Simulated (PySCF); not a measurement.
Ranking problems on computed properties.

Species are written as SMILES; each is one conformer at its optimised geometry, gas phase, non-relativistic unless stated. Electronic properties by PySCF.

Dipoles, sizes and rotational constants follow the conformer. The torsions of the flexible species, by atom-mapped SMILES:
- `[CH2:1]=[C:2]1[CH2:3][C@@:4]([C:5]#[N:6])([CH:7]([F:8])[F:9])[SiH2:10]1`: C3–C4–C7–F8 52°
- `[CH3:1][S:2][Si@@:3]([NH2:4])([CH2:5][C:6]#[N:7])[SiH2:8][C:9]#[N:10]`: C1–S2–Si3–N4 170°, S2–Si3–C5–C6 -161°, S2–Si3–Si8–C9 -72°, H–N4–Si3–S2 13°, H–N4–Si3–S2 159°
- `[SiH3:1][CH2:2][Si:3]1([Cl:4])[CH:5]=[CH:6][CH:7]=[CH:8]1`: Si1–C2–Si3–Cl4 -67°
- `[CH2:1]=[N:2][C:3]([SiH3:4])([SiH3:5])[C:6]([F:7])([F:8])[F:9]`: C1–N2–C3–Si4 120°, N2–C3–C6–F7 61°
- `[NH:1]=[C:2]([C:3]([F:4])([F:5])[F:6])[C:7]([F:8])([F:9])[F:10]`: N1–C2–C3–F4 -2°, N1–C2–C7–F8 118°
- `[C-:1]#[C:2]/[C:3](=[CH:4]/[CH3:5])[C:6]([F:7])=[C:8]([F:9])[F:10]`: C2–C3–C6–F7 -78°

The conformers of `C=C[C@@H]1CCC[P@@+]1(C)N` aren't listed.

Problem. Rank by dipole moment, highest first (PBE0/pcSseg-1 at GFN2-xTB geometries).
A. `O=C=CCl`
B. `[SiH3]C[Si]1(Cl)C=CC=C1`
C. `C=C1C[C@@](C#N)(C(F)F)[SiH2]1`
D. `C=NC([SiH3])([SiH3])C(F)(F)F`
E. `CS[Si@@](N)(CC#N)[SiH2]C#N`

Solution. C (4.04 D), E (3.70 D), B (1.92 D), A (1.27 D), D (1.08 D).

Problem. Rank by HOMO–LUMO gap, lowest first (PBE0/pcSseg-1 at GFN2-xTB geometries).
A. `C=C[C@@H]1CCC[P@@+]1(C)N`
B. `O=C=CCl`
C. `CS[Si@@](N)(CC#N)[SiH2]C#N`
D. `C=C1C[C@@](C#N)(C(F)F)[SiH2]1`
E. `[SiH3]C[Si]1(Cl)C=CC=C1`

Solution. B (4.87 eV), E (5.01 eV), C (6.06 eV), D (6.97 eV), A (7.43 eV).

Problem. By how much do the two ends of that ranking differ?

Solution. By 2.56 eV, between `C=C[C@@H]1CCC[P@@+]1(C)N` and `O=C=CCl`.

Problem. Rank by HOMO energy, highest first (PBE0/pcSseg-1 at GFN2-xTB geometries).
A. `C=C1C[C@@](C#N)(C(F)F)[SiH2]1`
B. `[SiH3]C[Si]1(Cl)C=CC=C1`
C. `C1C[P@@+](C)(N)[C@@H](C1)C=C`
D. `O=C=CCl`
E. `N=C(C(F)(F)F)C(F)(F)F`
F. `C=NC([SiH3])([SiH3])C(F)(F)F`

Solution. B (-6.86 eV), D (-7.12 eV), F (-7.66 eV), A (-8.14 eV), E (-9.17 eV), C (-11.33 eV).

Problem. Give the two extremes of that set in hartree.

Solution. `C=C[C@@H]1CCC[P@@+]1(C)N`: -0.416 Eh; `[SiH3]C[Si]1(Cl)C=CC=C1`: -0.252 Eh.

Problem. Rank by smallest rotational constant, highest first (GFN2-xTB).
A. `C1[C@@]([SiH2]C1=C)(C#N)C(F)F`
B. `CS[Si@@](N)(CC#N)[SiH2]C#N`
C. `C=NC([SiH3])([SiH3])C(F)(F)F`
D. `N=C(C(F)(F)F)C(F)(F)F`
E. `C/[C]=C\C` [radical]
F. `[C-]#C/C(=C/C)C(F)=C(F)F`

Solution. E (4.001 GHz), C (1.051 GHz), D (0.933 GHz), F (0.868 GHz), A (0.791 GHz), B (0.526 GHz).

Timing: 9 timed runs behind this (inputs of 5 to 24 atoms) took 3.1 s to 2.5 min of wall time each (median 42 s), on one thread of various Arm Neoverse and Intel Xeon processors (where recorded). Some hosts were shared with other jobs, which can slow a run.
